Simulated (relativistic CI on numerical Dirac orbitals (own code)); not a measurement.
Calculated at this level of theory: Dirac-Coulomb-Breit CI, KLI orbitals optimised for each configuration, model QED (radiative potential, 1s self-energy scaled to tabulated hydrogen-like ionisation energies up to Z = 110 and extrapolated), unscaled Slater integrals (own radial code, finite nucleus).

The strongest absorption lines from the ground level of an ion, among the configurations computed and to levels below about 523 eV (vacuum wavelength in nm, gf): 2.4076 (6.3), 2.4197 (0.063), 2.4298 (0.2), 2.4510 (0.65), 2.4520 (2.3), 2.4713 (0.087), 2.4761 (1.5), 2.5084 (0.056).

**Question.** Which ion is it?
A. Fl LXIV
B. Fl LXVI
C. Rf LVI
D. Mt LXI

**Answer.** B. Fl LXVI has 49 electrons and the ground level 4s2.4p6.4d10.4f3 4I°_9/2; the strongest line goes to 4s2.4p6.4d9.4f4 4K_11/2. The pattern of lines fixes the number of electrons, and along that sequence the line energies rise steadily with the charge (about as its square where n changes within one kind of shell, about linearly where n is kept but much faster in heavy ions where fine structure, which grows about as Z⁴, sets the gap, and irregularly where shells cross), which fixes Z. Configurations outside the model, such as inner-shell arrays, can give stronger lines. At this charge energies of transitions that change n are usually good to better than 1 %, and those within a shell (Δn = 0) to a few per cent.

LS names give the leading component of a level, which can be under half, so a name can repeat, a term be missing and a line seem to break the LS rules.

Timing: the calculation behind this took 2.3 s on one thread (processor not recorded).
